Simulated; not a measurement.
Sr XXIV, configuration [Ne] 3s2 3p3. All-electron calculation, scalar-relativistic Kohn-Sham, BLYP, spin-unpolarised, spherical densities, point nucleus. Program: a radial shooting solver on a logarithmic mesh with Libxc functionals.

Unscreened Slater integrals over Kohn-Sham orbitals (hartree).

\begin{tabular}{lr}
integral & value \\ \hline
F0(3p,3p) & 2.1530 \\
F2(3p,3p) & 1.0872 \\
F0(3p,3s) & 2.1214 \\
G1(3p,3s) & 1.3820 \\
F0(3p,2p) & 2.8554 \\
F2(3p,2p) & 0.70663 \\
G0(3p,2p) & 0.28214 \\
G2(3p,2p) & 0.30810 \\
F0(3p,2s) & 2.7726 \\
G1(3p,2s) & 0.22275 \\
F0(3s,3s) & 2.0962 \\
F0(3s,2p) & 2.7502 \\
G1(3s,2p) & 0.27733 \\
F0(3s,2s) & 2.6925 \\
G0(3s,2s) & 0.22065 \\
F0(2p,2p) & 6.1421 \\
F2(2p,2p) & 2.9157 \\
F0(2p,2s) & 5.6281 \\
G1(2p,2s) & 3.2079 \\
F0(2s,2s) & 5.3018 \\
\end{tabular}

Derived for the open shells (J is the average intra-shell exchange parameter used in DFT+U). 3p: J = F2/5 = 0.2174 hartree.

The calculation behind this took 0.08 s (wall time) on one thread (processor not recorded).
